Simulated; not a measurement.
Species: Rn4+. Configuration: [Hg] 6p1 7s1 (not the ground configuration). Calculated with a radial shooting solver on a logarithmic mesh with Libxc functionals: scalar-relativistic Kohn-Sham, AM05, spin-polarised, spherical densities, point nucleus; open shells are filled with parallel spins first (spin-orbit coupling, left out, can overturn this in heavy ions).

X-ray form factor f0, the Fourier transform of the density (f0(0) = 82):

sin(theta)/lambda (1/angstrom),f0 (electrons)
0.05,81.109
0.1,78.761
0.15,75.597
0.2,72.087
0.25,68.435
0.3,64.755
0.4,57.743
0.5,51.646
0.6,46.519
0.8,38.484
1,32.353
1.25,26.272
1.5,21.621
2,16.060

The run behind this took 0.38 s on one thread (processor not recorded).
